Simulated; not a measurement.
# Molecular dynamics of Cu16P

input.yaml

```yaml
accuracy: low
crystal:
  lattice:
    - [7.22, 0.0, 0.0]
    - [0.0, 5.105311, 0.0]
    - [0.0, 0.0, 15.828983]
  atoms:
    - { symbol: Cu, position: [0.25, 0.25, 0.0631753] }
    - { symbol: Cu, position: [0.75, 0.25, 0.0631753] }
    - { symbol: Cu, position: [0.25, 0.75, 0.0631753] }
    - { symbol: Cu, position: [0.75, 0.75, 0.0631753] }
    - { symbol: Cu, position: [0.00473333, -0.00309373, 0.13015658] }
    - { symbol: Cu, position: [0.49524937, -0.00309694, 0.13015733] }
    - { symbol: Cu, position: [0.00469925, 0.5020847, 0.13018867] }
    - { symbol: Cu, position: [0.49528927, 0.50208783, 0.13018891] }
    - { symbol: Cu, position: [0.24999276, 0.24835648, 0.21754217] }
    - { symbol: Cu, position: [0.74998833, 0.24845842, 0.20272604] }
    - { symbol: Cu, position: [0.24998774, 0.7481034, 0.22075873] }
    - { symbol: Cu, position: [0.74999055, 0.74850471, 0.21335672] }
    - { symbol: Cu, position: [-0.00959221, -0.00067349, 0.28486438] }
    - { symbol: Cu, position: [0.5095704, -0.00068938, 0.2848624] }
    - { symbol: Cu, position: [-0.01001022, 0.49620306, 0.28488071] }
    - { symbol: Cu, position: [0.5099864, 0.4961973, 0.28488177] }
    - { symbol: P, position: [0.74998552, 0.24680102, 0.34044107] }
basis:
  ecutwfc: 420.0
kpoints:
  mp_grid: { grid: [3, 3, 1] }
hamiltonian:
  xc: lda
  pseudopotentials: { kind: paw, paw: { folder: soft_1 } }
scf:
  occupations: { method: fermi_dirac, width: 0.1 }
  lower_state_search: "off"
md:
  timestep: 2
  n_steps: 90
  ensemble: nvt_langevin
  temperature: 300.0
  initial_velocities: maxwell_boltzmann
  seed: 650056
  friction: 0.005
  constraints: [{ sites: [0, 1, 2, 3] }]
```

Launched with:

```bash
$ dft run input.yaml --threads 4 --pin off --max-ram 10240MiB --backend cpu --events-out ev --progress --plain --runs-dir out
```

It starts from a relaxed structure.

Output, in part (one step line in 2):

```
md step     0: t =     0.00 fs  T =   300.0 K  F+E_penalty+E_count = -105608.89344496 eV  E_kin = 0.504114 eV  (17 SCF iters)
md step     2: t =     4.00 fs  T =   305.5 K  F+E_penalty+E_count = -105608.88258223 eV  E_kin = 0.513279 eV  (10 SCF iters)
md step     4: t =     8.00 fs  T =   245.3 K  F+E_penalty+E_count = -105608.85431711 eV  E_kin = 0.412234 eV  (10 SCF iters)
md step     6: t =    12.00 fs  T =   237.1 K  F+E_penalty+E_count = -105608.81509789 eV  E_kin = 0.398478 eV  (6 SCF iters)
md step     8: t =    16.00 fs  T =   194.1 K  F+E_penalty+E_count = -105608.77247883 eV  E_kin = 0.326217 eV  (6 SCF iters)
md step    10: t =    20.00 fs  T =   173.1 K  F+E_penalty+E_count = -105608.73266746 eV  E_kin = 0.290823 eV  (9 SCF iters)
md step    12: t =    24.00 fs  T =   148.6 K  F+E_penalty+E_count = -105608.69548230 eV  E_kin = 0.249701 eV  (6 SCF iters)
md step    14: t =    28.00 fs  T =   120.8 K  F+E_penalty+E_count = -105608.66357802 eV  E_kin = 0.202975 eV  (6 SCF iters)
md step    16: t =    32.00 fs  T =   122.8 K  F+E_penalty+E_count = -105608.64185529 eV  E_kin = 0.206339 eV  (6 SCF iters)
md step    18: t =    36.00 fs  T =   123.1 K  F+E_penalty+E_count = -105608.62703532 eV  E_kin = 0.206931 eV  (6 SCF iters)
md step    20: t =    40.00 fs  T =   133.1 K  F+E_penalty+E_count = -105608.61438632 eV  E_kin = 0.223658 eV  (9 SCF iters)
md step    22: t =    44.00 fs  T =   136.4 K  F+E_penalty+E_count = -105608.60423788 eV  E_kin = 0.229156 eV  (6 SCF iters)
md step    24: t =    48.00 fs  T =   128.0 K  F+E_penalty+E_count = -105608.59618443 eV  E_kin = 0.215107 eV  (6 SCF iters)
md step    26: t =    52.00 fs  T =   116.8 K  F+E_penalty+E_count = -105608.59228643 eV  E_kin = 0.196346 eV  (6 SCF iters)
md step    28: t =    56.00 fs  T =   104.8 K  F+E_penalty+E_count = -105608.59184966 eV  E_kin = 0.176136 eV  (6 SCF iters)
md step    30: t =    60.00 fs  T =   128.8 K  F+E_penalty+E_count = -105608.59419936 eV  E_kin = 0.216517 eV  (9 SCF iters)
md step    32: t =    64.00 fs  T =   147.9 K  F+E_penalty+E_count = -105608.60037362 eV  E_kin = 0.248486 eV  (6 SCF iters)
md step    34: t =    68.00 fs  T =   117.9 K  F+E_penalty+E_count = -105608.60935432 eV  E_kin = 0.198076 eV  (6 SCF iters)
md step    36: t =    72.00 fs  T =   140.5 K  F+E_penalty+E_count = -105608.61711122 eV  E_kin = 0.236173 eV  (6 SCF iters)
md step    38: t =    76.00 fs  T =   161.2 K  F+E_penalty+E_count = -105608.62053681 eV  E_kin = 0.270895 eV  (6 SCF iters)
md step    40: t =    80.00 fs  T =   168.7 K  F+E_penalty+E_count = -105608.62082025 eV  E_kin = 0.283466 eV  (9 SCF iters)
md step    42: t =    84.00 fs  T =   161.8 K  F+E_penalty+E_count = -105608.61722713 eV  E_kin = 0.271859 eV  (6 SCF iters)
md step    44: t =    88.00 fs  T =   167.0 K  F+E_penalty+E_count = -105608.60794830 eV  E_kin = 0.280575 eV  (6 SCF iters)
md step    46: t =    92.00 fs  T =   191.4 K  F+E_penalty+E_count = -105608.59454658 eV  E_kin = 0.321605 eV  (7 SCF iters)
md step    48: t =    96.00 fs  T =   180.9 K  F+E_penalty+E_count = -105608.58388267 eV  E_kin = 0.303970 eV  (6 SCF iters)
md step    50: t =   100.00 fs  T =   193.3 K  F+E_penalty+E_count = -105608.57725728 eV  E_kin = 0.324854 eV  (9 SCF iters)
md step    52: t =   104.00 fs  T =   177.1 K  F+E_penalty+E_count = -105608.57213536 eV  E_kin = 0.297654 eV  (6 SCF iters)
md step    54: t =   108.00 fs  T =   189.4 K  F+E_penalty+E_count = -105608.57348534 eV  E_kin = 0.318183 eV  (6 SCF iters)
md step    56: t =   112.00 fs  T =   219.5 K  F+E_penalty+E_count = -105608.57922282 eV  E_kin = 0.368876 eV  (6 SCF iters)
md step    58: t =   116.00 fs  T =   225.2 K  F+E_penalty+E_count = -105608.58317267 eV  E_kin = 0.378479 eV  (6 SCF iters)
md step    60: t =   120.00 fs  T =   240.0 K  F+E_penalty+E_count = -105608.58027527 eV  E_kin = 0.403355 eV  (9 SCF iters)
md step    62: t =   124.00 fs  T =   252.5 K  F+E_penalty+E_count = -105608.56954447 eV  E_kin = 0.424252 eV  (6 SCF iters)
md step    64: t =   128.00 fs  T =   222.1 K  F+E_penalty+E_count = -105608.55102041 eV  E_kin = 0.373211 eV  (6 SCF iters)
md step    66: t =   132.00 fs  T =   204.8 K  F+E_penalty+E_count = -105608.53118043 eV  E_kin = 0.344208 eV  (6 SCF iters)
md step    68: t =   136.00 fs  T =   204.6 K  F+E_penalty+E_count = -105608.51840437 eV  E_kin = 0.343775 eV  (6 SCF iters)
md step    70: t =   140.00 fs  T =   224.8 K  F+E_penalty+E_count = -105608.51093778 eV  E_kin = 0.377701 eV  (9 SCF iters)
md step    72: t =   144.00 fs  T =   250.9 K  F+E_penalty+E_count = -105608.50758194 eV  E_kin = 0.421528 eV  (6 SCF iters)
md step    74: t =   148.00 fs  T =   262.1 K  F+E_penalty+E_count = -105608.50313557 eV  E_kin = 0.440509 eV  (6 SCF iters)
md step    76: t =   152.00 fs  T =   261.8 K  F+E_penalty+E_count = -105608.49756218 eV  E_kin = 0.439868 eV  (6 SCF iters)
md step    78: t =   156.00 fs  T =   244.3 K  F+E_penalty+E_count = -105608.48849504 eV  E_kin = 0.410575 eV  (5 SCF iters)
md step    80: t =   160.00 fs  T =   233.4 K  F+E_penalty+E_count = -105608.47504049 eV  E_kin = 0.392126 eV  (10 SCF iters)
md step    82: t =   164.00 fs  T =   228.1 K  F+E_penalty+E_count = -105608.45885241 eV  E_kin = 0.383346 eV  (6 SCF iters)
md step    84: t =   168.00 fs  T =   268.2 K  F+E_penalty+E_count = -105608.43423878 eV  E_kin = 0.450721 eV  (6 SCF iters)
md step    86: t =   172.00 fs  T =   252.8 K  F+E_penalty+E_count = -105608.40778320 eV  E_kin = 0.424850 eV  (6 SCF iters)
md step    88: t =   176.00 fs  T =   225.5 K  F+E_penalty+E_count = -105608.38443244 eV  E_kin = 0.378963 eV  (6 SCF iters)
md step    90: t =   180.00 fs  T =   203.6 K  F+E_penalty+E_count = -105608.36470846 eV  E_kin = 0.342209 eV  (9 SCF iters)
```

The run went to its last step. The mean temperature of the second half is 26 % below the set value. A run of 0.18 ps of so small a system gives no equilibrium averages. Limits of this set-up: coarse k mesh, thin slab, slab without dipole correction, odd electron count without spin, PAW files made for another functional, a typed lattice constant that wasn't relaxed here, low accuracy level.

Mean squared displacements from the first frame to the last: Cu 0.02 Å², P 0.14 Å².

Last frame:

```xyz
17
Lattice="7.2200 0.0000 0.0000 0.0000 5.1053 0.0000 0.0000 0.0000 15.8290" Properties=species:S:1:pos:R:3
Cu 1.805 1.276 1.000
Cu 5.415 1.276 1.000
Cu 1.805 3.829 1.000
Cu 5.415 3.829 1.000
Cu 0.094 -0.106 2.027
Cu 3.728 -0.042 2.159
Cu 0.057 2.515 2.079
Cu 3.585 2.627 2.208
Cu 1.944 1.367 3.476
Cu 5.406 1.355 3.334
Cu 1.822 3.728 3.506
Cu 5.554 3.964 3.440
Cu 0.117 0.133 4.536
Cu 3.680 -0.019 4.631
Cu -0.115 2.438 4.616
Cu 3.878 2.629 4.619
P 5.493 0.910 5.480
```

Time of the run: 21 min on 4 threads of Intel(R) Xeon(R) Platinum 8259CL CPU @ 2.50GHz (Skylake/Cascade Lake), on a shared host, peak memory 2.5 GiB.
